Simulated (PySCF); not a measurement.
Input for PySCF:
```python
from pyscf import gto, scf, mp

mol = gto.M(
    atom='''
O    -0.008741    1.098296    0.016436
H    -0.944582    1.335065    0.004393
Cl    0.059677   -0.595379   -0.007993
''',
    basis='cc-pvtz',
    charge=0,
    spin=0,
    verbose=4,
    cart=True,
)

mf = scf.RHF(mol)
mf.kernel()

pt = mp.MP2(mf)
pt.kernel()
print('E(MP2) = %.10f' % pt.e_tot)
mf.analyze()
```

**Question.** What is the computed nuclear repulsion energy (PySCF with MP2/cc-pVTZ)?

**Answer.** 50.9724 Eh

**Question.** What SCF-reference HOMO energy does MP2/cc-pVTZ give?

**Answer.** -12.05 eV

**Question.** What is the computed SCF-reference HOMO-LUMO gap (MP2/cc-pVTZ)?

**Answer.** 14.49 eV
